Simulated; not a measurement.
Consider the formal hydrolysis of a C–B bond: `BC1CC1` + H₂O → `OC1CC1` + BH₃.

Computed with an electronic-structure code on PBE0-D4/def2-TZVP structures; ΔE is electronic, products minus reactants. CBS: MP2 limit from def2 TZ/QZ plus the TZ coupled-cluster correction, frozen cores. This one scheme is used for every species. Functionals use def2-TZVPP. One conformer a species, not always the lowest.

| level | ΔE (kJ/mol) |
| --- | --- |
| r2SCAN0-D4 | 117.3 |
| ωB97M-V | 113.0 |
| MP2/def2-SVP | 105.4 |
| MP2/def2-TZVPP | 123.9 |

Q: What does CCSD(T)/CBS give? (Estimate.)

A: Computed: +121.1 kJ/mol. The listed levels differ from it by -3.8, -8.1, -15.7, 2.8 kJ/mol.

Largest T1 diagnostic among the species: 0.010.

From BLYP to BHLYP (50 % exact exchange), in def2-TZVPP and without D4, ΔE moves by −3.7 kJ/mol. In def2-TZVPP, CCSD(T) changes the Hartree–Fock value by +20.9 kJ/mol (the triples alone add +2.9 kJ/mol) and MP2 changes it by +29.8 kJ/mol.

CCSD(T)/CBS has its own doubt, a few kJ/mol and more with outer-core shells, so smaller differences from it don't rank the levels.

Wall-clock times of runs on species here (3 to 11 atoms): PBE0-D4/def2-TZVPP single point (4 runs), 0.2 to 3.2 s each; PBE0-D4/def2-TZVP vibrational analysis (4 runs), 0.8 s to 2.6 min each. They ran on 2 to 4 threads of Arm Neoverse V1 or Intel Xeon Platinum 8488C (where recorded). Some hosts were shared with other jobs. The program was a development build.
